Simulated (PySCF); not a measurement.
Input for PySCF:
```python
from pyscf import gto, scf, mcscf
import numpy

mol = gto.Mole()
mol.atom = '''
    C     0.00251601   -0.00427449    0.21384286
    C    -0.01028846   -0.01351722    1.40987627
    C     0.00901665    0.01179166   -1.23156806
    H    -0.03481017   -0.01436157    2.45813969
    H    -0.01568984    1.04063331   -1.59024389
    H     0.90833899   -0.47377787   -1.60942938
    H    -0.86530420   -0.51649354   -1.61137288
'''
mol.basis = 'cc-pvdz'
mol.verbose = 4
mol.build()

mf = scf.RHF(mol)
mf.kernel()
mc = mcscf.CASSCF(mf, 5, 6)
mc.fix_spin_(ss=0.0)
mc = mc.newton()
mc.kernel()
occ = numpy.linalg.eigvalsh(mc.fcisolver.make_rdm1(mc.ci, mc.ncas, mc.nelecas))[::-1]
ss = mc.fcisolver.spin_square(mc.ci, mc.ncas, mc.nelecas)[0]
print('natural occupations', occ.round(4), ' <S^2>', round(ss, 4))
```

Problem. What SCF-reference HOMO energy does CASSCF(6,5)/cc-pVDZ in PySCF give?

Solution. -10.38 eV

Problem. Give the SCF-reference dipole moment at the level CASSCF(6,5)/cc-pVDZ.

Solution. 0.74 D

Problem. Predict the SCF-reference Mulliken (on the basis functions themselves) charges in atom order from CASSCF(6,5)/cc-pVDZ.

Solution. C1 0.03, C2 -0.33, C3 0.07, H4 0.03, H5 0.07, H6 0.07, H7 0.07

Problem. Predict the total energy from CASSCF(6,5)/cc-pVDZ.

Solution. -115.9418 Eh

Problem. What is the computed nuclear repulsion energy (CASSCF(6,5)/cc-pVDZ)?

Solution. 59.1922 Eh

Problem. Roughly what does it cost on one core?

Solution. around 18 core-seconds (rough).
